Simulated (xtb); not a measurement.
trans-1,3,3,3-tetrafluoropropene (C3H2F4), SMILES F/C=C/C(F)(F)F. All values are semi-empirical tight-binding results from xtb (GFN2-xTB unless named), good for trends rather than for accurate numbers. Coordinates come from a GFN2-xTB optimisation.

Problem. Estimate the properties. (Estimate from the structure and the level; the computed values follow.)

Solution. 
- point group as xtb finds it: Cs
- orbital gap: 5.21 eV
- dipole moment: 1.52 D
- zero-point energy: 29.4 kcal/mol
- G − E(el) at 298.15 K (modified RRHO): 9.6 kcal/mol
- static polarisability (D4 model): 43.6 bohr³
- solvation energy, GFN2-xTB/ALPB(water): -1.4 kcal/mol
- solvation energy, GFN2-xTB/ALPB(acetone): -3.1 kcal/mol

Computed IR lines (harmonic; lines under 4 % of the strongest left out, lines within 3 cm⁻¹ merged):
ν (cm⁻¹): 624 (w), 853 (w), 971 (w), 1040 (vs), 1047 (vs), 1142 (s), 1175 (w), 1241 (m), 1717 (m) (against the strongest line: vs over 80 %, s over 45 %, m over 15 %, w over 4 %, vw less)
